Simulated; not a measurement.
C3H5N, SMILES `[CH2]C([CH2])=N` (charge 0, multiplicity 3).

Cartesian coordinates (Å):
SMILES: [CH2]C(=N)[CH2]
```xyz
9

C     -1.0130    -0.6944     0.0179
C      0.0395     0.2511    -0.0367
C      1.3851    -0.1415     0.1510
N     -0.1810     1.5599    -0.2678
H     -2.0387    -0.3836    -0.1271
H     -0.8216    -1.7422     0.2043
H      1.6498    -1.1718     0.3413
H      2.1642     0.6042     0.1031
H     -1.1844     1.7183    -0.3860
```
Charge 0, spin multiplicity 3.

Q: Give the natural occupations of the active orbitals, the CASSCF energy and the corrected energy for frozen-core SC-NEVPT2@CASSCF(6e,6o)/cc-pVTZ // B3LYP-D3(BJ)/def2-TZVP.

A: 
```yaml
natural_occupations: 1.98, 1.92, 1.00, 1.00, 0.08, 0.02
CASSCF energy: -170.9948 Ha
corrected_energy: -171.5798 Ha
```
